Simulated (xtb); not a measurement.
AlI3, singlet, from a rough starting geometry (GFN-xTB shapes and energies of metal compounds can be far from the true ones).

Input for xtb:
```
$ xtb mol.xyz --gfn 2 --opt vtight --json

# file mol.xyz
4

Al     0.03473692    -0.04096410    -0.00139723
I     -2.07336843    -1.45906235    -0.06485609
I      0.02408004     2.25772516    -1.19588979
I      2.05859072    -0.77331501     1.20583626
```

Q: What does this run give for the HOMO-LUMO gap, dipole moment, total energy at the end of the optimisation?

A: 
| Property | Value |
|---|---|
| HOMO-LUMO gap | 4.00 eV |
| dipole moment | 0.00 D |
| total energy at the end of the optimisation | -12.6933 Eh |
